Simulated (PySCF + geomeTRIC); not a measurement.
Level of theory: PBE0-D3(BJ)/def2-TZVP (PySCF + geomeTRIC). fastk is a local helper that only speeds up exchange builds. No frequencies were computed at this level.

```python
import json, numpy as np
from pyscf import gto, dft
from fastk import lowrank_exchange
atoms = """
C     -1.972728    -0.377899     0.331057
C     -1.012104     0.154836    -0.403197
C      0.221519     0.781458     0.139857
Si     1.742737    -0.342099    -0.131715
H     -2.841233    -0.838739    -0.107631
H     -1.930412    -0.368785     1.408403
H     -1.081073     0.128864    -1.483539
H      0.395491     1.737911    -0.356671
H      0.099630     0.980549     1.205391
H      1.533514    -1.613554     0.560490
H      2.924095     0.338916     0.402856
H      1.920564    -0.581458    -1.565303
"""
def scf(charge, spin, dm0=None):
    mol = gto.M(atom=atoms, basis='def2-tzvp', ecp={}, charge=charge, spin=spin, verbose=3, max_memory=3780)
    mf = dft.KS(mol, xc='pbe0').density_fit(auxbasis="def2-universal-jkfit")
    mf.disp = 'd3bj'
    mf.grids.level = 3
    mf.conv_tol = 1e-8
    mf.max_cycle = 60
    mf.kernel(dm0)
    if not mf.converged:
        mf = mf.newton().run(mf.mo_coeff, mf.mo_occ).undo_soscf()
    return mf
mf = scf(0, 0)
from pyscf.geomopt.geometric_solver import kernel as optimize
path = []
done, mol = optimize(mf, maxsteps=80, assert_convergence=False, callback=lambda env: path.append((env["energy"], bool(env["g_scanner"].converged))))
res = dict(converged=bool(done and path[-1][1]), energy=path[-1][0], path=[e for e, c in path], xyz=mol.atom_coords(unit="Angstrom").tolist(), nao=mol.nao)
json.dump(res, open("result.json", "w"))
```

Output:

```
converged SCF energy = -408.37861563752
Geometry optimization cycle 1
converged SCF energy = -408.378615637436
cycle 1: E = -408.378615637  dE = -408.379  norm(grad) = 0.0276932
Geometry optimization cycle 2
converged SCF energy = -408.379672740574
cycle 2: E = -408.379672741  dE = -0.0010571  norm(grad) = 0.00678189
Geometry optimization cycle 3
converged SCF energy = -408.379539273719
cycle 3: E = -408.379539274  dE = 0.000133467  norm(grad) = 0.0108561
Geometry optimization cycle 4
converged SCF energy = -408.379830723691
cycle 4: E = -408.379830724  dE = -0.00029145  norm(grad) = 0.00138913
Geometry optimization cycle 5
converged SCF energy = -408.37983526925
cycle 5: E = -408.379835269  dE = -4.54556e-06  norm(grad) = 0.00125502
Geometry optimization cycle 6
converged SCF energy = -408.379844718806
cycle 6: E = -408.379844719  dE = -9.44956e-06  norm(grad) = 0.00037993
Geometry optimization cycle 7
converged SCF energy = -408.379851381557
cycle 7: E = -408.379851382  dE = -6.66275e-06  norm(grad) = 0.000464321
Geometry optimization cycle 8
converged SCF energy = -408.379862388939
cycle 8: E = -408.379862389  dE = -1.10074e-05  norm(grad) = 0.000836236
Geometry optimization cycle 9
converged SCF energy = -408.379867328968
cycle 9: E = -408.379867329  dE = -4.94003e-06  norm(grad) = 0.000612449
Geometry optimization cycle 10
converged SCF energy = -408.379869029116
cycle 10: E = -408.379869029  dE = -1.70015e-06  norm(grad) = 0.000238119
Geometry optimization cycle 11
converged SCF energy = -408.379869381375
cycle 11: E = -408.379869381  dE = -3.52259e-07  norm(grad) = 0.000103992
Geometry optimization cycle 12
converged SCF energy = -408.37986948109
cycle 12: E = -408.379869481  dE = -9.97149e-08  norm(grad) = 6.77469e-05
Geometry optimization cycle 13
converged SCF energy = -408.379869498258
cycle 13: E = -408.379869498  dE = -1.71678e-08  norm(grad) = 3.60202e-05
<class 'geometric.internal.Distance'> : 11
<class 'geometric.internal.Angle'> : 16
<class 'geometric.internal.OutOfPlane'> : 2
<class 'geometric.internal.Dihedral'> : 19
<class 'geometric.internal.TranslationX'> : 1
<class 'geometric.internal.TranslationY'> : 1
<class 'geometric.internal.TranslationZ'> : 1
<class 'geometric.internal.RotationA'> : 1
<class 'geometric.internal.RotationB'> : 1
<class 'geometric.internal.RotationC'> : 1
Step    0 : Gradient = 7.994e-03/1.927e-02 (rms/max) Energy = -408.3786156374
Step    1 : Displace = 3.686e-02/6.169e-02 (rms/max) Trust = 1.000e-01 (=) Grad = 1.958e-03/4.037e-03 (rms/max) E (change) = -408.3796727406 (-1.057e-03) Quality = 0.878
Step    2 : Displace = 4.136e-02/8.220e-02 (rms/max) Trust = 1.414e-01 (+) Grad = 3.134e-03/6.481e-03 (rms/max) E (change) = -408.3795392737 (+1.335e-04) Quality = -0.426
Step    3 : Displace = 2.168e-02/4.087e-02 (rms/max) Trust = 2.068e-02 (-) Grad = 4.010e-04/6.046e-04 (rms/max) E (change) = -408.3798307237 (-2.914e-04) Quality = 0.961
Step    4 : Displace = 7.102e-03/1.450e-02 (rms/max) Trust = 2.925e-02 (+) Grad = 3.623e-04/6.761e-04 (rms/max) E (change) = -408.3798352693 (-4.546e-06) Quality = 0.331
Step    5 : Displace = 2.943e-03/5.181e-03 (rms/max) Trust = 2.925e-02 (=) Grad = 1.097e-04/1.655e-04 (rms/max) E (change) = -408.3798447188 (-9.450e-06) Quality = 1.341
Step    6 : Displace = 5.002e-03/9.008e-03 (rms/max) Trust = 4.136e-02 (+) Grad = 1.340e-04/2.684e-04 (rms/max) E (change) = -408.3798513816 (-6.663e-06) Quality = 1.650
Step    7 : Displace = 1.423e-02/2.531e-02 (rms/max) Trust = 5.849e-02 (+) Grad = 2.414e-04/4.889e-04 (rms/max) E (change) = -408.3798623889 (-1.101e-05) Quality = 1.377
Step    8 : Displace = 1.065e-02/1.907e-02 (rms/max) Trust = 8.272e-02 (+) Grad = 1.768e-04/3.381e-04 (rms/max) E (change) = -408.3798673290 (-4.940e-06) Quality = 1.354
Step    9 : Displace = 5.315e-03/1.011e-02 (rms/max) Trust = 1.170e-01 (+) Grad = 6.874e-05/1.893e-04 (rms/max) E (change) = -408.3798690291 (-1.700e-06) Quality = 1.205
Step   10 : Displace = 1.583e-03/2.612e-03 (rms/max) Trust = 1.654e-01 (+) Grad = 3.002e-05/6.756e-05 (rms/max) E (change) = -408.3798693814 (-3.523e-07) Quality = 1.095
Step   11 : Displace = 1.052e-03/1.868e-03 (rms/max) Trust = 2.340e-01 (+) Grad = 1.956e-05/3.988e-05 (rms/max) E (change) = -408.3798694811 (-9.971e-08) Quality = 0.944
Step   12 : Displace = 5.217e-04/8.295e-04 (rms/max) Trust = 3.000e-01 (+) Grad = 1.040e-05/2.026e-05 (rms/max) E (change) = -408.3798694983 (-1.717e-08) Quality = 0.648
Converged! =D
```

Cost: around 2.9 core-minutes (rough).
